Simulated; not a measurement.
## A relaxation, step by step

CH8O2Si, closed shell, PBE0-D4/def2-TZVP. Settings:

```yaml
hamiltonian: {xc: pbe0, dispersion: d4}
relax: {f_tol: 0.005, max_steps: 200}
```

Start, a step off a saddle point along its unstable mode:

Si1  (-1.051, 0.398, -0.334)
O2  (-1.149, -0.923, 1.199)
H3  (-0.594, 1.394, -1.354)
H4  (-1.482, -0.762, -1.196)
H5  (-2.163, 1.192, 0.329)
H6  (-0.190, -0.631, 1.217)
O7  (0.530, 0.221, 0.354)
C8  (1.696, -0.029, -0.403)
H9  (-1.623, -0.595, 1.998)
H10  (2.580, 0.213, 0.198)
H11  (1.765, -1.087, -0.713)
H12  (1.680, 0.607, -1.293)
(Å)

```
               step  energy less the last (meV)  largest force component (eV/Å)
                  1                       837.1                           1.881
                  3                       444.5                           1.468
                  5                       127.6                           0.748
 7 (rejected trial)                        69.5                           0.529
                  9                        41.0                           0.328
                 11                        28.8                           0.563
                 13                        19.8                           0.089
                 15                        13.5                           0.143
                 17                        11.6                           0.088
                 19                        10.3                           0.243
                 21                         8.0                           0.030
23 (rejected trial)                         8.3                           0.281
                 25                         5.6                           0.113
                 27                         3.9                           0.138
29 (rejected trial)                         5.9                           0.130
                 31                         2.0                           0.117
                 33                         1.0                           0.053
                 35                         0.3                           0.024
                 37                         0.1                           0.024
                 39                         0.0                           0.012
                 40                         0.0                           0.003
```

Step 9, positions (Å) and forces (eV/Å):

| atom | x | y | z | Fx | Fy | Fz |
| --- | --- | --- | --- | --- | --- | --- |
| Si1 | -0.949 | 0.594 | -0.768 | 0.098 | 0.190 | -0.093 |
| O2 | -1.208 | -1.332 | 1.856 | -0.173 | -0.328 | -0.059 |
| H3 | -0.518 | 1.539 | -1.837 | -0.080 | 0.003 | -0.036 |
| H4 | -1.523 | -0.615 | -1.410 | 0.052 | -0.032 | 0.048 |
| H5 | -1.940 | 1.239 | 0.124 | 0.024 | -0.041 | -0.001 |
| H6 | -0.437 | -0.900 | 1.479 | 0.206 | 0.179 | -0.041 |
| O7 | 0.399 | 0.286 | 0.144 | -0.081 | -0.096 | 0.020 |
| C8 | 1.667 | 0.034 | -0.427 | -0.028 | -0.056 | -0.033 |
| H9 | -1.522 | -0.750 | 2.546 | -0.022 | 0.145 | 0.131 |
| H10 | 2.421 | 0.210 | 0.341 | 0.038 | -0.029 | -0.012 |
| H11 | 1.744 | -1.005 | -0.773 | 0.003 | 0.081 | 0.034 |
| H12 | 1.868 | 0.702 | -1.274 | -0.036 | -0.017 | 0.042 |

Last step (40):

```xyz
12
angstrom
Si -1.0200 0.7330 -1.2238
O -0.3715 -1.2213 2.4665
H -0.4850 2.0367 -1.7025
H -1.0910 -0.2011 -2.3793
H -2.3521 0.9106 -0.6046
H -0.4453 -0.7411 1.6300
O -0.0480 0.1147 -0.0416
C 1.3120 -0.2013 -0.2837
H -0.5131 -0.5611 3.1472
H 1.7159 -0.6560 0.6212
H 1.4112 -0.9132 -1.1100
H 1.8870 0.7002 -0.5194
```

Hardware: 4 CPU threads of an Arm Neoverse V2, shared host. Wall time about 72 s.
